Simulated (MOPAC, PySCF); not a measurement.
C14H14 with the pieces (SMILES) C=C1C(=C)C(=C)C(=C)C(=C)C(=C)C1=C, neutral singlet in the gas phase. 

Z-matrix (Å, degrees):
```
C
C 1 1.3452
H 2 1.0921 1 120.87
H 2 1.0924 3 117.90 1 -178.23
C 1 1.4920 2 121.46 3 179.80
C 5 1.3470 1 120.67 2 -40.82
H 6 1.0921 5 121.14 1 -4.33
H 6 1.0921 7 117.71 5 -180.00
C 5 1.4920 6 120.67 7 175.67
C 9 1.3452 5 121.46 6 -40.80
H 10 1.0921 9 120.87 5 179.79
H 10 1.0924 11 117.90 9 -178.23
C 1 1.4951 2 120.52 3 -0.12
C 13 1.3458 1 120.44 2 51.11
H 14 1.0920 13 120.86 1 5.28
H 14 1.0924 15 117.61 13 179.75
C 13 1.4892 14 122.65 15 -178.23
C 17 1.3425 13 123.94 14 26.88
H 18 1.0923 17 120.67 13 -178.07
H 18 1.0928 19 117.63 17 178.98
C 9 1.4951 10 120.52 11 -0.13
C 21 1.3458 9 120.44 10 51.11
H 22 1.0920 21 120.86 9 5.28
H 22 1.0924 23 117.61 21 179.74
C 21 1.4892 22 122.65 23 -178.24
C 25 1.3425 21 123.94 22 26.87
H 26 1.0923 25 120.67 21 -178.07
H 26 1.0928 27 117.63 25 178.98
```
Charge 0, spin multiplicity 1.

All levels are single points at this geometry (B3LYP-D3(BJ)/def2-SVP); Pople sets use spherical d functions. Orbital energies aren't observables, and empty levels follow the basis.

AM1 in MOPAC gives dipole (D) = 0.06.

Question: Estimate the dipole (D) from each of these levels: B3LYP-D3(BJ)/def2-SVP in PySCF; PBE-D3(BJ)/def2-SVP in PySCF; ωB97X-D3(BJ)/def2-SVP in PySCF; B3LYP/6-31G* in PySCF; PBE/6-31G* in PySCF; HF/6-31G* in PySCF; PM3 in MOPAC; PM6 in MOPAC; PM7 in MOPAC.

Answer: 
```json
[
 {"level": "B3LYP-D3(BJ)/def2-SVP in PySCF", "dipole (D)": "0.07"},
 {"level": "PBE-D3(BJ)/def2-SVP in PySCF", "dipole (D)": "0.07"},
 {"level": "ωB97X-D3(BJ)/def2-SVP in PySCF", "dipole (D)": "0.07"},
 {"level": "B3LYP/6-31G* in PySCF", "dipole (D)": "0.06"},
 {"level": "PBE/6-31G* in PySCF", "dipole (D)": "0.06"},
 {"level": "HF/6-31G* in PySCF", "dipole (D)": "0.06"},
 {"level": "PM3 in MOPAC", "dipole (D)": "0.04"},
 {"level": "PM6 in MOPAC", "dipole (D)": "0.04"},
 {"level": "PM7 in MOPAC", "dipole (D)": "0.03"}
]
```
